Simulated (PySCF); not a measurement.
C₆ coefficients of unlike pairs at M06

Calculated with PySCF 2.14 from the dipole response of each species, C₆(A,B) = (3/π) ∫ α_A(iu) α_B(iu) du, in atomic units, from isotropic polarisabilities. For ions this is the dispersion term alone; charge-induced terms of lower order in 1/R come first.

```csv
species,configuration,basis,relativity,α (bohr³),C₆ (like pair)
Rn,[Rn] (1S),"x2c-TZVPPall with one added diffuse shell each of s, p, d, f type (12s8p7d4f)",spin-free X2C,36.42,453.6
Pd⁺,[Kr] 4d9 (2D),"x2c-QZVPPall with one added diffuse shell each of s, p, d, f, g type (14s9p8d5f3g)",spin-free X2C,11.61,70.47
Ru³⁺,[Kr] 4d5 (6S),"aug-cc-pVTZ-PP with one added diffuse shell each of s, p, d, f, g type with ECP28MDF (7s7p6d4f3g)",core potential,4.917,22.13
Zn²⁺,[Ar] 3d10 (1S),"aug-cc-pVTZ-PP with one added diffuse shell each of s, p, d, f, g type with ECP10MDF (7s7p6d4f3g)",core potential,2.724,7.133
```

Problem. Estimate C₆ for Zn²⁺ with Ru³⁺.

Solution. The integral gives 12.48. The combination rule 2 C_A C_B / (C_A α_B/α_A + C_B α_A/α_B) gives 12.56 and the geometric mean 12.56.

No spin-orbit coupling is included.

The other pairs:

```
     pair     C₆
 Ru³⁺, Rn  91.06
Ru³⁺, Pd⁺  38.72
Zn²⁺, Pd⁺  21.70
  Pd⁺, Rn  173.9
 Zn²⁺, Rn  50.57
```
